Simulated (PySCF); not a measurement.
Compound: C8H7 (doublet state).
Structure used (GFN2-xTB), in Å, numbered top down from 1:
```xyz
15
C8H7 angstrom
C      4.1665    0.6057   -0.0909
C      2.9635    0.5913    0.1482
C      1.6768    0.6797    0.3999
C      0.4124    0.5272    0.6463
C     -0.2938   -0.8052    0.7224
C     -1.3360   -0.9288   -0.4007
C     -2.3732    0.0744   -0.2781
C     -3.2119    0.9177   -0.1473
H      5.1923    0.5474   -0.2951
H     -0.2402    1.3844    0.7858
H     -0.7976   -0.8834    1.6900
H      0.4313   -1.6166    0.6356
H     -1.7956   -1.9211   -0.3609
H     -0.8436   -0.8154   -1.3713
H     -3.9553    1.6507   -0.0482
```

The hyperfine couplings belong to this conformer and change with its torsions.

As a line formula: `C#C/[C]=C\CCC#C` [radical].

Computed, not measured: UKS B3LYP, pcH-1 on C H, non-relativistic, mean-field spin-orbit, GIAO (PySCF 2.14.0). One conformer (not necessarily the lowest) at the GFN2-xTB geometry, without solvent, vibrations or thermal averaging. The geometry wasn't refined by DFT: couplings that depend on bond lengths, twists or pyramidal angles can differ widely from those at the functional's own minimum. No stability test was run, so a lower SCF solution isn't excluded. ⟨S²⟩ is 0.777 where a pure state has 0.75.

Principal values of hyperfine tensors in MHz (contact and dipolar terms together), for some of the nuclei:

```json
{"atom": "H10", "isotope": "1H", "A1": "109.94", "A2": "110.72", "A3": "121.03"}
{"atom": "C2", "isotope": "13C", "A1": "-91.91", "A2": "-73.87", "A3": "-45.36"}
{"atom": "C5", "isotope": "13C", "A1": "58.98", "A2": "59.68", "A3": "76.33"}
{"atom": "C1", "isotope": "13C", "A1": "2.66", "A2": "22.63", "A3": "137.93"}
{"atom": "H9", "isotope": "1H", "A1": "-70.20", "A2": "-50.88", "A3": "-23.88"}
{"atom": "C4", "isotope": "13C", "A1": "-60.80", "A2": "-38.26", "A3": "-33.12"}
{"atom": "C6", "isotope": "13C", "A1": "-6.82", "A2": "-6.78", "A3": "-6.05"}
{"atom": "H11", "isotope": "1H", "A1": "-8.45", "A2": "-7.03", "A3": "-1.52"}
```

Question: Split each tensor into its isotropic and traceless parts, and turn a_iso into mT with g = 2.0021.

Answer: a_iso is a third of the trace, T = A − a_iso, and a(mT) = a(MHz)/(g × 13.996).

| atom | a_iso (MHz) | a_iso (mT) | T1 | T2 | T3 |
| --- | --- | --- | --- | --- | --- |
| H10 | 113.90 | 4.065 | -3.96 | -3.18 | 7.13 |
| C2 | -70.38 | -2.512 | -21.53 | -3.49 | 25.02 |
| C5 | 65.00 | 2.319 | -6.02 | -5.32 | 11.34 |
| C1 | 54.41 | 1.942 | -51.74 | -31.78 | 83.52 |
| H9 | -48.32 | -1.724 | -21.88 | -2.56 | 24.44 |
| C4 | -44.06 | -1.572 | -16.74 | 5.80 | 10.94 |
| C6 | -6.55 | -0.234 | -0.27 | -0.23 | 0.49 |
| H11 | -5.67 | -0.202 | -2.78 | -1.36 | 4.15 |

Question: What spin density at the nucleus of H10 lies behind its contact coupling (g_N = 5.58569)?

Answer: a_FC = 800.24 MHz bohr³ × g_N × ρ(0)/(2S). With a_FC = 113.90 MHz and 2S = 1, ρ(0) = 0.02548 bohr⁻³. In magnitude that is 8.0 % of the 1/π = 0.318 of a free hydrogen atom.

Question: C3 (13C, g_N = 1.40482) isn't in the table. Its spin density at the nucleus is 0.07052 bohr⁻³. What is its contact coupling?

Answer: By the same relation, a_FC = 79.3 MHz. Its full tensor has the principal values 15.48, 33.25, 189.10 MHz.

Question: Name the largest traceless tensor T of the table and describe it.

Answer: C1: -51.7, -31.8, 83.5 MHz, rhombic: the two smaller values differ by 24 % of the largest.

Question: In a single crystal, with the field along each principal axis of the tensor of H10 in turn, what first-order splitting does this nucleus give (isotropic g, quadrupole terms neglected)?

Answer: 2 lines (I = 1/2), spaced by |A_i|/(g × 13.996): 3.92, 3.95, 4.32 mT along the axes of A1, A2 and A3.

The run took 2.7 min wall (with the writing of density and orbital grids) on one thread of an Intel Xeon at 2.50 GHz (shared host), and the process peaked at 0.96 GiB of memory.
